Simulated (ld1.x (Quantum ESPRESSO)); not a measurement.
PBE PAW dataset for Np, fully relativistic all-electron reference.

ld1.x (Quantum ESPRESSO) 7.5 input, shortened:

```
&input
   title='Np', zed=93., rel=2, dft='PBE', iswitch=3,
   config='[Rn] 5f4 6d2 7s1 7p0', rel_dist='average'
 /
 &inputp
   pseudotype=3, lpaw=.true., tm=.true., lloc=-1, rcloc=2.45,
   nlcc=.true., rcore=0.68,
   which_augfun='PSQ', rmatch_augfun=1.15
 /
8
6S  1  0   2.00   0.00  2.10  2.25  0.0
7S  2  0   1.00   0.00  2.10  2.25  0.0
6P  2  1   6.00   0.00  2.30  2.60  0.0
7P  3  1   0.00   0.00  2.30  2.60  0.0
6D  3  2   2.00   0.00  3.65  3.95  0.0
6D  3  2   0.00   0.30  3.65  3.95  0.0
5F  4  3   4.00   0.00  1.50  1.75  0.0
5F  4  3   0.00   0.45  1.50  1.75  0.0
 &test
   configts(1)='5f4 6s2 6p6 6d2 7s1 7p0'
 /
```

Open shells are filled in proportion to 2j + 1 (rel_dist='average').

Q: Tests: 5f4 6s2 6p6 6d1 7s2 7p0; 5f4 6s2 6p6 6d1 7s1 7p0; 5f4 6s2 6p6 6d1 7s0 7p0; 5f4 6s2 6p6 6d2 7s0 7p0; 5f4 6s2 6p5 6d1 7s2 7p0; 5f3 6s2 6p6 6d2 7s2 7p0; 5f4 6s2 6p6 6d1.5 7s1.5 7p0. Which has the largest error in its energy relative to the reference configuration, and how large is it?

A: 5f3 6s2 6p6 6d2 7s2 7p0, with +21 meV (all-electron minus pseudo) on +0.93 eV.

The ghost test of this file was not conclusive.

Cost: the calculation behind this took 5.3 s (wall time) on one thread (processor not recorded).
